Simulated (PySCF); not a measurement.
The same groups moved round the core (benzothiophene methyl+silyl). Gas-phase values, no solvent. Strings in code marks are SMILES.

The four lowest singlet excitations (Tamm–Dancoff). Level of theory: M06-2X/def2-TZVP // B3LYP-D3(BJ)/def2-SVP run with PySCF. Excitations are Tamm–Dancoff values on a coarser integration grid. The basis has no diffuse functions, so Rydberg states are missing or too high.

```json
[
 {"state": "S1", "energy (eV)": "4.81", "wavelength (nm)": "258", "oscillator strength": "0.066"},
 {"state": "S2", "energy (eV)": "5.08", "wavelength (nm)": "244", "oscillator strength": "0.157"},
 {"state": "S3", "energy (eV)": "5.60", "wavelength (nm)": "222", "oscillator strength": "0.000"},
 {"state": "S4", "energy (eV)": "6.02", "wavelength (nm)": "206", "oscillator strength": "0.429"}
]
```

**Question.** Which member gives these states?
A) `Cc1cc2cccc([SiH3])c2s1`
B) `Cc1ccc([SiH3])c2ccsc12`
C) `Cc1c([SiH3])sc2ccccc12`
D) `Cc1cc2ccc([SiH3])cc2s1`

**Answer.** B, `Cc1ccc([SiH3])c2ccsc12`
